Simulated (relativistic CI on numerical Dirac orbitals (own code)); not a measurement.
Computed by Dirac-Coulomb-Breit CI, separate exchange-only KLI orbitals for each configuration, model QED, unscaled Slater integrals (own radial code, finite nucleus).

CI space (outside the closed core [Ar] 3d10): 4s²4p⁶4d², 4s²4p⁶4d4f, 4s²4p⁵4d³, 4s²4p⁵4d²4f, 4s4p⁶4d³, 4s4p⁶4d²4f, 4s²4p⁶4f5s, 4s²4p⁶4d5s, 4s²4p⁶4d5p, 4s²4p⁶4d5d, 4s²4p⁵4d²5s, 4s²4p⁶4d5f, 4s²4p⁶4d5g, 4s²4p⁶5s5p, 4s4p⁶4d²5s, 4s²4p⁶4d6s, 4s²4p⁶4d6d, 4s²4p⁶4d6g, 4s²4p⁶4f², 4s²4p⁵4f³, 4s4p⁶4f³, 4p⁶4d⁴, 4p⁵4d⁵, 4p⁵4d⁴4f, 4s²4p⁶4f5p, 4s²4p⁵4f²5p, 4s4p⁶4f²5p, 4s²4p⁶5s², 4s²4p⁵4f5s², 4s4p⁶4f5s², 4s²4p⁶5p², 4s²4p⁵4f5p², 4s4p⁶4f5p², 4p⁶4d³5s, 4p⁵4d⁴5s, 4p⁵4d³4f5s, 4s4p⁶4d5s², 4s4p⁵4d4f5s², 4p⁶4d4f5s². Double excitations out of closed p, d and f shells are left out; levels of such configurations are missing from the list, as are those of other unlisted configurations, and high levels can miss mixing partners. These lack a partner that the ground configuration has and come out too high: 4s²4p⁵4d²5s, 4s4p⁶4d²5s.

At this charge energies of transitions that change n are usually good to better than 1 %, and those within a shell (Δn = 0) to a few per cent.

Outline of the computed level scheme of Rf LXVII. Lowest level of each configuration: 4s²4p⁶4d² ³F2 at 0.000 eV; 4s²4p⁵4d³ ³D°2 at 277.415 eV; 4s²4p⁶4d4f ³H°4 at 432.167 eV.

Some strong electric-dipole decays among the lowest 45 levels: 4s²4p⁶4d4f ³G°3 → 4s²4p⁶4d² ³F2 (6.0e+12 s⁻¹); 4s²4p⁶4d4f ³D°1 → 4s²4p⁶4d² ³P0 (5.7e+12 s⁻¹); 4s²4p⁶4d4f ³F°2 → 4s²4p⁶4d² ³F2 (4.6e+12 s⁻¹); 4s²4p⁵4d³ ³D°1 → 4s²4p⁶4d² ³F2 (3.2e+12 s⁻¹); 4s²4p⁶4d4f ³F°3 → 4s²4p⁶4d² ³F2 (2.0e+12 s⁻¹); 4s²4p⁶4d4f ³D°1 → 4s²4p⁶4d² ³F2 (8.8e+11 s⁻¹); 4s²4p⁵4d³ ³G°3 → 4s²4p⁶4d² ³F2 (5.9e+11 s⁻¹); 4s²4p⁵4d³ ³D°1 → 4s²4p⁶4d² ³P0 (5.3e+11 s⁻¹).

LS names give the leading component of a level, which can be under half, so a name can repeat, a term be missing and a line seem to break the LS rules.

Timing: the calculation behind this took 17 s (wall time) on one thread of Intel Xeon Platinum 8259CL (Skylake/Cascade Lake). The host was shared with other jobs.
